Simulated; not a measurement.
Program: an electronic-structure code.

The input (input.yaml):

```yaml
accuracy: low
crystal:
  lattice:
    - [6.98, 0.0, 0.0]
    - [3.49, 4.935605, 0.0]
    - [0.0, 0.0, 22.871211]
  atoms:
    - { symbol: Li, position: [0.0, 0.0, 0.0437231] }
    - { symbol: Li, position: [0.5, 0.0, 0.0437231] }
    - { symbol: Li, position: [0.0, 0.5, 0.0437231] }
    - { symbol: Li, position: [0.5, 0.5, 0.0437231] }
    - { symbol: Li, position: [-0.0994054, 0.31428844, 0.1609401] }
    - { symbol: Li, position: [0.14104822, 0.56393752, 0.15962689] }
    - { symbol: Li, position: [-0.3107591, 1.02930419, 0.135374] }
    - { symbol: Li, position: [0.38363262, 0.86009958, 0.14101759] }
    - { symbol: Li, position: [-0.06272868, 0.05598613, 0.2747443] }
    - { symbol: Li, position: [0.46252356, 0.11289932, 0.238503] }
    - { symbol: Li, position: [-0.08082198, 0.57747287, 0.26624964] }
    - { symbol: Li, position: [0.4828666, 0.61422099, 0.24717074] }
    - { symbol: Li, position: [-0.37701003, 0.61510851, 0.36276689] }
    - { symbol: Li, position: [0.26284145, 0.58035493, 0.37280002] }
    - { symbol: Li, position: [-0.25704856, 1.02158514, 0.36917405] }
    - { symbol: Li, position: [0.18982239, 1.11051092, 0.35710342] }
    - { symbol: Li, position: [0.01472696, -0.06598265, 0.45629597] }
    - { symbol: Li, position: [0.57237942, -0.03322415, 0.46096366] }
    - { symbol: Li, position: [0.04035057, 0.48206661, 0.45948664] }
    - { symbol: Li, position: [0.52772427, 0.5311517, 0.49089749] }
    - { symbol: C, position: [0.24853229, 0.04532301, 0.46843418] }
    - { symbol: H, position: [0.34889185, 0.08214841, 0.50071742] }
    - { symbol: H, position: [0.11966647, 0.0753211, 0.50505373] }
basis:
  ecutwfc: 420.0
kpoints:
  mp_grid: { grid: [3, 3, 1] }
hamiltonian:
  xc: pbe
scf:
  occupations: { method: fermi_dirac, width: 0.15 }
  lower_state_search: "off"
  max_iter: 56
md:
  timestep: -0.5
  n_steps: 25
  ensemble: nve
  temperature: 2400.0
  initial_velocities: maxwell_boltzmann
  seed: 257338
  constraints: [{ sites: [0, 1, 2, 3] }]
```

Command:

```bash
$ dft run input.yaml --threads 2 --pin off --max-ram 5120MiB --backend cpu --events-out ev --progress --plain --runs-dir out
```

Question: Does this input run?

Answer: The program refused the input.

```
Error: invalid value for `md.timestep`: must be finite and > 0; got -0.5 fs
```

Run time: the PBE dynamics run behind this (23 atoms in its input) lasted 0.02 s of wall time on 2 threads of Arm Neoverse V2. The host was shared, and the program was a development build.
